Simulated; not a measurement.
Values are calculated unless marked as measured or tabulated.
These are the eigenvalues of the occupied orbitals of an atom or ion with whole-number occupations (Ry). Level of theory: scalar-relativistic Kohn-Sham, XLYP, spin-polarised, spherical densities, point nucleus (a radial shooting solver on a logarithmic mesh with Libxc functionals).

1s up: -8999.270
1s down: -8999.269
2s up: -1697.219
2s down: -1697.215
2p up: -1397.965
2p down: -1397.962
3s up: -432.1016
3s down: -432.0541
3p up: -349.5356
3p down: -349.4858
3d up: -280.6104
3d down: -280.5705
4s up: -112.1012
4s down: -112.0681
4p up: -85.17456
4p down: -85.14691
4d up: -59.00794
4d down: -58.97739
4f up: -31.57322
4f down: -31.52579
5s up: -25.81507
5s down: -25.65702
5p up: -17.42615
5p down: -17.21980
5d up: -8.83775
5d down: -8.58504
6p up: -2.50234
6p down: -2.27254
5f up: -1.11233
7s up: -0.78182
6d up: -0.70440

Which element is it, and in what charge state? The configuration may be excited. Open shells, if any, are filled with parallel spins first.

Answer. Z = 94, plutonium, charge +1: Pu+ in [Xe] 4f14 5d10 5f6 6p6 7s1 6d2. The list shows which subshells hold electrons but not how many an open one holds; the 1s level, -4499.6 hartree, gives Z - s = 94.9 by -(Z - s)^2/2, which with screening and relativity narrows Z to a few neighbours, and the depths of the outer levels then fix element, charge and occupations together.

Timing: the calculation behind this took 0.53 s of wall time on one thread (processor not recorded).
